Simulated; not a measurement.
All-electron atom: the rubidium ion Rb3+ in [Ar] 3d10 4s2 4p3 4f1 (not the ground configuration).

Method: Dirac Kohn-Sham, B86b exchange with PBE correlation, spin-unpolarised, spherical densities, finite nucleus; open shells are shared between the two j in proportion to 2j + 1; Fermi nuclear charge, rms radius 4.2036 fm; computed with a radial shooting solver on a logarithmic mesh with Libxc functionals.

Energy parts (eV):
| part | energy |
|---|---|
| total | -81030.839 |
| kinetic | 83342.757 |
| electron-nucleus | -194192.288 |
| Hartree | 32535.698 |
| exchange-correlation | -2717.007 |

Orbitals (lengths in bohr, moments of r in powers of bohr; <r^-3> diverges for s and p1/2; r(max) is where P^2 peaks):
1s1/2: occ. 2; eigenvalue (eV) -15076.44; r(max) 0.02628; <r^4> 0.00001234; <r^2> 0.002187
2s1/2: occ. 2; eigenvalue (eV) -2052.813; r(max) 0.1496; <r^4> 0.002396; <r^2> 0.03721
2p1/2: occ. 2; eigenvalue (eV) -1866.195; r(max) 0.1173; <r^4> 0.001631; <r^2> 0.02844
2p3/2: occ. 4; eigenvalue (eV) -1805.370; r(max) 0.1207; <r^4> 0.001780; <r^-3> 1566; <r^2> 0.02986
3s1/2: occ. 2; eigenvalue (eV) -342.4725; r(max) 0.4508; <r^4> 0.1403; <r^2> 0.2986
3p1/2: occ. 2; eigenvalue (eV) -275.5570; r(max) 0.4403; <r^4> 0.1553; <r^2> 0.3050
3p3/2: occ. 4; eigenvalue (eV) -266.3979; r(max) 0.4492; <r^4> 0.1679; <r^-3> 238.3; <r^2> 0.3173
3d3/2: occ. 4; eigenvalue (eV) -149.2948; r(max) 0.3911; <r^4> 0.2251; <r^-3> 31.93; <r^2> 0.3310
3d5/2: occ. 6; eigenvalue (eV) -147.7334; r(max) 0.3938; <r^4> 0.2311; <r^-3> 30.77; <r^2> 0.3356
4s1/2: occ. 2; eigenvalue (eV) -70.7005; r(max) 1.224; <r^4> 6.617; <r^2> 2.104
4p1/2: occ. 1; eigenvalue (eV) -53.6281; r(max) 1.331; <r^4> 10.35; <r^2> 2.594
4p3/2: occ. 2; eigenvalue (eV) -52.4636; r(max) 1.355; <r^4> 11.03; <r^-3> 30.52; <r^2> 2.679
4d3/2: occ. 0; eigenvalue (eV) -28.0908; r(max) 1.728; <r^4> 38.94; <r^-3> 2.585; <r^2> 4.858
4d5/2: occ. 0; eigenvalue (eV) -27.9667; r(max) 1.737; <r^4> 39.59; <r^-3> 2.503; <r^2> 4.901
5s1/2: occ. 0; eigenvalue (eV) -24.1412; r(max) 2.934; <r^4> 171.9; <r^2> 11.04
5p1/2: occ. 0; eigenvalue (eV) -19.5512; r(max) 3.366; <r^4> 288.6; <r^2> 14.31
5p3/2: occ. 0; eigenvalue (eV) -19.3074; r(max) 3.413; <r^4> 302.0; <r^-3> 6.412; <r^2> 14.65
4f5/2: occ. 0.428571; eigenvalue (eV) -12.1203; r(max) 3.410; <r^4> 466.5; <r^-3> 0.05563; <r^2> 17.09
4f7/2: occ. 0.571429; eigenvalue (eV) -12.1193; r(max) 3.411; <r^4> 466.7; <r^-3> 0.05555; <r^2> 17.09
5f5/2: occ. 0; eigenvalue (eV) -7.0263; r(max) 7.509; <r^4> 5281; <r^-3> 0.03094; <r^2> 60.27
5f7/2: occ. 0; eigenvalue (eV) -7.0257; r(max) 7.510; <r^4> 5283; <r^-3> 0.03089; <r^2> 60.28

The highest occupied level is 4f7/2 at -12.119 eV. The configuration is held as typed, so some empty levels lie below it. The density falls to 0.001 e/bohr^3 at r = 4.33 bohr. Summed over all electrons, <r^2> = 35.32 bohr^2, which gives a Langevin (diamagnetic) susceptibility term of -28 x 10^-6 cm^3/mol.

Timing: the run behind this took 0.2 s of wall time on one thread (processor not recorded).
